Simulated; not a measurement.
Results of a calculation; reference values are marked as such.
Yb XI, 60 electrons, occupied as [Kr] 4d10 4f(5/2: 6, 7/2: 4) 5s2 5p(1/2: 1, 3/2: 1) (not the ground configuration). Code: a radial shooting solver on a logarithmic mesh with Libxc functionals. Model: Dirac Kohn-Sham, BLYP, spin-unpolarised, spherical densities, finite nucleus; Fermi nuclear charge, rms radius 5.3108 fm.

X-ray form factor f0, the Fourier transform of the density (f0(0) = 60):

| sin(theta)/lambda (1/angstrom) | f0 (electrons) |
|---|---|
| 0.05 | 59.689 |
| 0.1 | 58.778 |
| 0.15 | 57.329 |
| 0.2 | 55.433 |
| 0.25 | 53.203 |
| 0.3 | 50.751 |
| 0.4 | 45.591 |
| 0.5 | 40.588 |
| 0.6 | 36.069 |
| 0.8 | 28.767 |
| 1 | 23.544 |
| 1.25 | 19.252 |
| 1.5 | 16.575 |
| 2 | 13.068 |

Timing: the calculation behind this took 0.21 s (wall time) on one thread (processor not recorded).
